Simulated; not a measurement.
Reactions of `C#C[CH](C)[SnH3]`.

Computed with an electronic-structure code on PBE0-D4/def2-TZVP structures; ΔE is electronic, products minus reactants. CCSD(T)/CBS is the MP2 limit (def2-TZVPP, def2-QZVPP) plus CCSD(T) − MP2 in def2-TZVPP, frozen cores. This one scheme is used for every species. DFT in def2-TZVPP. B3LYP here is the variant with VWN-RPA as its local correlation; programs differ in this. def2 core potentials past Kr. For As, Se, Sn outer-core shells are correlated without core-valence functions, which leaves a few kJ/mol of doubt a bond. Scalar relativity is left out up to krypton. One conformer a species, not always the lowest.

```csv
reaction,CCSD(T)/CBS(def2) (kJ/mol)
`C#C[CH](C)[SnH3]` + `C=N` → `C=[N][SnH3]` + `C#CCC`,-7
`C#C[CH](C)[SnH3]` + H₂ → `C[CH2][SnH3]` + `C#C`,-31
`C#C[CH](C)[SnH3]` + HCl → `C#C[CH](Cl)[SnH3]` + CH₄,?
`C#C[CH](C)[SnH3]` + H₂Se → `[SeH][SnH3]` + `C#CCC`,-96
`C#C[CH](C)[SnH3]` + `F[SiH](F)Cl` → `C#C[Si](F)(F)Cl` + `C[CH2][SnH3]`,-49
`C#C[CH](C)[SnH3]` + H–F → `C#CC(C)F` + `[SnH4]`,?
`C#C[CH](C)[SnH3]` + `N=C=O` → `O=C=[N][SnH3]` + `C#CCC`,-65
`C#C[CH](C)[SnH3]` + `N[AsH][SiH3]` → `C#CN[AsH][SiH3]` + `C[CH2][SnH3]`,?
`C#C[CH](C)[SnH3]` + CH₃OH → `C[O][SnH3]` + `C#CCC`,-31
`C#C[CH](C)[SnH3]` + CH₃OH → `C#CC(C)OC` + `[SnH4]`,52
```

Task: Fill in the missing values. (An estimate is asked.)

Result: The calculation gave: `C#C[CH](C)[SnH3]` + HCl → `C#C[CH](Cl)[SnH3]` + CH₄: +28.4 kJ/mol; `C#C[CH](C)[SnH3]` + H–F → `C#CC(C)F` + `[SnH4]`: +73.6 kJ/mol; `C#C[CH](C)[SnH3]` + `N[AsH][SiH3]` → `C#CN[AsH][SiH3]` + `C[CH2][SnH3]`: +44.7 kJ/mol.

Largest T1 diagnostic: 0.018, for `N=C=O`.

Wall times of runs on species here (2 to 14 atoms): PBE0-D4/def2-TZVPP single point (24 runs), 0.05 to 6 s each on 2 to 4 threads, plus one NVIDIA H100 GPU for one of the runs; PBE0-D4/def2-TZVP vibrational analysis (21 runs), 0.15 s to 5.2 min each on 2 to 4 threads. They ran on various AMD EPYC and Arm Neoverse processors (where recorded). Some hosts and some GPUs were shared, so the times are rough. The program was a development build.
